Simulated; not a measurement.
CH3ClSi, SMILES `[SiH3][C]Cl` (excited singlet) (charge 0, multiplicity 1). This singlet is an excited state, 0.35 eV above the relaxed triplet at the level frozen-core CCSD(T)/cc-pVTZ.

Cartesian coordinates (Å):
```xyz
6

Si    -0.5502     0.0176     0.0358
C      1.1908    -0.7223     0.2105
Cl     2.4039     0.3028    -0.3173
H     -1.2773    -0.9647    -0.8115
H     -1.0998    -0.0227     1.4172
H     -0.6675     1.3892    -0.5346
```
Charge 0, multiplicity 1.

The restricted HF start is unstable towards unrestricted orbitals.

Question: Give the natural occupations of the active orbitals, the CASSCF energy and the corrected energy for frozen-core SC-NEVPT2@CASSCF(2e,2o)/cc-pVTZ // PBE0-D3(BJ)/def2-TZVP.

Answer: 
| Property | Result |
|---|---|
| natural occupations | 1.93, 0.07 |
| CASSCF energy | -787.9773 Ha |
| corrected energy | -788.4004 Ha |
